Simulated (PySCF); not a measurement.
NICS in isomers of C6H7N3.

Probes without a nucleus sit at each ring's centroid and 1 Å off its mean plane on both sides; NICS is minus the shielding there, NICSzz its component along the normal. Level: GIAO PBE0/pcSseg-1 (PySCF, non-relativistic, gas phase) on the GFN2-xTB geometries, one conformer each. Atom numbers follow the mapped SMILES.

Task: Order these rings by mean NICS(1)zz, lowest (most negative) first (ppm).
A. ring C3–N4–N5–N6–C8 in `[CH:1]#[C:2][c:3]1[n:4][n:5][n:6]([CH3:7])[c:8]1[CH3:9]`
B. ring C3–C4–N5–N6–N7–C8 in `[CH2:1]=[CH:2][c:3]1[cH:4][n:5][n:6][n:7][c:8]1[CH3:9]`
C. ring C3–N4–N5–N6–C7–C8 in `[CH2:1]=[CH:2][c:3]1[n:4][n:5][n:6][cH:7][c:8]1[CH3:9]`
D. ring N4–N5–C6–C7–N9 in `[CH:1]#[C:2][CH2:3][n:4]1[n:5][cH:6][c:7]([CH3:8])[n:9]1`
E. ring C3–N4–C5–C6–N8–N9 in `[CH2:1]=[CH:2][c:3]1[n:4][cH:5][c:6]([CH3:7])[n:8][n:9]1`

Result: D (-32.2), A (-30.2), B (-26.3), C (-25.0), E (-23.5).

```
        SMILES                                                 ring  NICS(0)  NICS(1)  NICS(1)zz  HOMA  rms pucker (Å)  ring atoms with four or more neighbours
C#CCn1ncc(C)n1  5-membered ring with 3 N; formal bonds all aromatic    -13.0    -13.0      -32.2  0.98            0.00                                        0
C#Cc1nnn(C)c1C  5-membered ring with 3 N; formal bonds all aromatic    -12.5    -12.6      -30.2  0.93            0.00                                        0
  C=Cc1cnnnc1C  6-membered ring with 3 N; formal bonds all aromatic     -4.0    -11.1      -26.3  0.96            0.01                                        0
  C=Cc1nnncc1C  6-membered ring with 3 N; formal bonds all aromatic     -3.3    -10.6      -25.0  0.96            0.00                                        0
C=Cc1ncc(C)nn1  6-membered ring with 3 N; formal bonds all aromatic     -2.6    -10.0      -23.5  0.97            0.00                                        0
```

NICS(0) gives the same order. The isotropic NICS(1) gives the same order. HOMA uses Krygowski's 1993 parameters. NICS(1) and NICS(1)zz are means over the two faces.

Time and hardware: 5 timed runs behind this (PBE0/pcSseg-1 NMR shielding; inputs of 16 atoms) took 30 to 91 s of wall time each (median 68 s), on one thread of Arm Neoverse V2 or Intel Xeon Platinum 8375C (where recorded). Some hosts were shared, so the times are rough.
